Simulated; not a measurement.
Po5+, 79 electrons, occupied as [Xe] 4f14 5d10 6s1 (the NIST ground configuration).

Method: non-relativistic Kohn-Sham, RPBE, spin-unpolarised, spherical densities, point nucleus; relativity is left out, which matters for an element this heavy; computed with a radial shooting solver on a logarithmic mesh with Libxc functionals.

Energy parts (Ry):
total: -41351.1471
kinetic: 41342.0616
electron-nucleus: -98028.4687
Hartree: 16086.8968
exchange-correlation: -751.6367

Orbitals (lengths in bohr, moments of r in powers of bohr; r(max) is where P^2 peaks):
| orbital | occ. | eigenvalue (Ry) | r(max) | <r^2> |
|---|---|---|---|---|
| 1s | 2 | -6110.113 | 0.01196 | 0.0004335 |
| 2s | 2 | -1039.032 | 0.06487 | 0.006709 |
| 2p | 6 | -1001.677 | 0.05027 | 0.004940 |
| 3s | 2 | -253.6068 | 0.1765 | 0.04108 |
| 3p | 6 | -235.7431 | 0.1657 | 0.03767 |
| 3d | 10 | -202.4232 | 0.1298 | 0.02880 |
| 4s | 2 | -60.85140 | 0.3901 | 0.1919 |
| 4p | 6 | -52.92449 | 0.3881 | 0.1950 |
| 4d | 10 | -38.26371 | 0.3781 | 0.2001 |
| 4f | 14 | -18.28999 | 0.3304 | 0.2091 |
| 5s | 2 | -13.92647 | 0.8380 | 0.9070 |
| 5p | 6 | -11.17116 | 0.8765 | 1.029 |
| 5d | 10 | -6.58803 | 0.9880 | 1.460 |
| 6s | 1 | -4.29748 | 1.876 | 4.566 |
| 6p | 0 | -3.55709 | 2.079 | 5.664 |
| 6d | 0 | -2.45450 | 2.675 | 9.081 |
| 5f | 0 | -2.36415 | 1.673 | 5.177 |
| 7s | 0 | -2.11868 | 3.714 | 15.46 |

The highest occupied level is 6s at -58.470 eV. The electron density at the nucleus is 4.264e+05 e/bohr^3. The density falls to 0.001 e/bohr^3 at r = 3.19 bohr. Summed over all electrons, <r^2> = 34.28 bohr^2, which gives a Langevin (diamagnetic) susceptibility term of -27.1 x 10^-6 cm^3/mol.

The run behind this needed 0.18 s (wall time) on one thread (processor not recorded).
